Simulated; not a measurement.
Computed with an electronic-structure code on PBE0-D4/def2-TZVP structures; ΔE is electronic, products minus reactants. CCSD(T)/CBS is the MP2 limit (def2-TZVPP, def2-QZVPP) plus CCSD(T) − MP2 in def2-TZVPP, frozen cores. This one scheme is used for every species. For Ge outer-core shells are correlated without core-valence functions, which leaves a few kJ/mol of doubt a bond. Scalar relativity is left out up to krypton. Each species was taken in one conformer, which may not be the lowest.

Consider the ligand exchange at the Si–C bond: `O[SiH2]C#[C][GeH3]` + `FBS` → `O[SiH2]SBF` + `C#[C][GeH3]`.

`O[SiH2]C#[C][GeH3]`:

```xyz
11

O     0.295    0.557    3.039
Si   -0.152   -0.711    2.097
C    -0.026   -0.298    0.320
C     0.042   -0.017   -0.859
Ge    0.162    0.416   -2.707
H    -0.127    1.402    2.879
H    -1.556   -1.122    2.350
H     0.780   -1.811    2.423
H    -1.256    0.516   -3.281
H     0.948   -0.691   -3.418
H     0.888    1.759   -2.844
```

`FBS`:

Z-matrix (Å, degrees):
```
B
F 1 1.322
S 1 1.794 2 117.9
H 1 1.194 2 119.5 3 -180.0
H 3 1.342 1 94.9 2 180.0
```

`O[SiH2]SBF`:

```xyz
9

O    -1.225   -1.457    0.291
Si   -0.792   -0.307   -0.793
S     1.307    0.149   -0.727
B     1.312    1.041    0.840
F     2.467    1.479    1.306
H    -0.779   -2.305    0.255
H    -1.592    0.884   -0.445
H    -1.015   -0.744   -2.193
H     0.318    1.260    1.466
```

`C#[C][GeH3]`:

```xyz
7

C     0.848   -1.803    0.214
C     0.339   -0.719    0.085
Ge   -0.466    0.990   -0.118
H     1.299   -2.762    0.328
H    -0.118    1.844    1.107
H     0.081    1.642   -1.393
H    -1.984    0.808   -0.224
```

| species | CCSD(T)/CBS(def2) energy (Eh) |
| --- | --- |
| `O[SiH2]C#[C][GeH3]` | -2520.07078 |
| `FBS` | -523.64132 |
| `O[SiH2]SBF` | -889.17473 |
| `C#[C][GeH3]` | -2154.54588 |

Q: Work out ΔE.

A: ΔE = (-889.17473) + (-2154.54588) − (-2520.07078) − (-523.64132) = -0.00851 Eh = -22.3 kJ/mol.

Largest T1 diagnostic among the species: 0.014.

The D4 term adds −3.6 kJ/mol with B3LYP and −1.7 kJ/mol with PBE0; it sums over pairs of atoms, weighted by their polarisabilities, and B3LYP, whose exchange is more repulsive, gets the larger term. In def2-TZVPP, CCSD(T) changes the Hartree–Fock value by −4.1 kJ/mol (the triples alone add −0.8 kJ/mol) and MP2 changes it by −6.4 kJ/mol.

B3LYP here is the variant with VWN-RPA as its local correlation; programs differ in this.

Wall times of runs on species here (5 to 11 atoms): PBE0-D4/def2-TZVPP single point (4 runs), 0.65 to 2.9 s each on 2 to 4 threads; MP2/def2-QZVPP single point (3 runs), 11 to 21 s each on 2 to 4 threads; PBE0-D4/def2-TZVP relaxation (4 runs), 3.8 to 30 s each on 2 to 4 threads; CCSD(T)/def2-TZVPP single point (4 runs), 4.3 s to 2.5 min each on 2 to 4 threads; PBE0-D4/def2-TZVP vibrational analysis (3 runs), 15 s to 2.4 min each on 2 to 4 threads; CCSD(T)/def2-QZVPP single point, 3.1 min on 2 threads. They ran on Intel Xeon 6975P-C or Intel Xeon at 2.8 GHz (where recorded). Some hosts were shared with other jobs. The program was a development build.
